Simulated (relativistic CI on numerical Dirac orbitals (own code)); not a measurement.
Radial Dirac CI calculation of Mc2+.

Command:

```sh
python run_levels.py task.json out
```

Input:

```
atom Mc  Z=115  charge=2  electrons=113
nucleus A=290  rms_radius_fm=5.4932
hamiltonian dirac-coulomb  breit=on  qed=on  c_scale=1
orbitals kli  potential=per-configuration
slater_scale 1
correlation none
mixing on
grid step=0.008 r_max=107.9
scf mixing=0.4 start=green max_iterations=30 tolerance=2e-08 node_fill=0.05
configurations
  [Rn] 5f14 6d10 7s2 7p
  [Rn] 5f14 6d10 7s2 7d
end
```

Output:

```
SCF 1: [Rn] 5f14 6d10 7s2 7p
 iter      energy (Ha)   residual   last orbital (Ha)
    1    -50902.313456   3.55e+00     -1.27928
    2    -50963.758090   1.65e+00     -0.83988
    3    -50971.522842   5.90e-01     -0.74519
    4    -50972.741422   1.19e-01     -0.75324
    5    -50972.759170   3.54e-02     -0.74312
    6    -50972.763060   1.17e-02     -0.73706
    7    -50972.767142   5.07e-03     -0.73952
    8    -50972.766091   2.23e-04     -0.73870
    9    -50972.766184   1.66e-05     -0.73866
   10    -50972.766183   6.16e-06     -0.73867
   11    -50972.766184   1.06e-06     -0.73867
   12    -50972.766184   5.83e-08     -0.73867
   13    -50972.766184   1.31e-09     -0.73867
SCF 2: [Rn] 5f14 6d10 7s2 7d
 iter      energy (Ha)   residual   last orbital (Ha)
    1    -50902.474076   3.55e+00     -0.62923
    2    -50963.336493   1.65e+00     -0.45260
    3    -50971.119326   5.90e-01     -0.41570
    4    -50972.333071   1.11e-01     -0.41319
    5    -50972.347617   3.31e-02     -0.41010
    6    -50972.352126   1.10e-02     -0.40773
    7    -50972.355678   4.15e-03     -0.40829
    8    -50972.354696   9.64e-04     -0.40805
    9    -50972.354945   2.56e-05     -0.40807
   10    -50972.354935   1.26e-05     -0.40807
   11    -50972.354938   1.79e-06     -0.40807
   12    -50972.354938   4.84e-08     -0.40807
   13    -50972.354938   4.72e-09     -0.40807
orbital energies (Ha): 6s -7.1233  6p1/2 -5.5484  6p3/2 -3.4547  6d3/2 -1.6217  6d5/2 -1.4401  7s -1.3722  7p1/2 -0.9933  7p3/2 -0.7387
configuration averages (Ha): Dirac-Coulomb, Breit, QED
  7p                          -50972.766184   88.954865   62.964403
  7d                          -50972.354938   88.953416   62.964187
levels: no., configuration, term, J, E (cm-1), weight
   1 7p                     2P*  1/2              0.0  1.00
   2 7p                     2P*  3/2          60394.4  1.00
   3 7d                     2D   3/2         128653.6  1.00
   4 7d                     2D   5/2         131156.8  1.00
lowest total energy -50821.030368 Ha
end: converged
```

Against the reference input this run has: grid step 0.008, iteration limit 30, nuclear radius 5.4932 fm. The reference run ends at -50796.100407 Ha with Breit and QED terms. With a changed speed of light or nuclear radius the levels are not those of the real ion, and the QED model is not rescaled.

With so few configurations and no correlation, terms lie too far apart (by 10 to 50 % or more near neutrality), their order can be wrong, and levels of other configurations are missing.
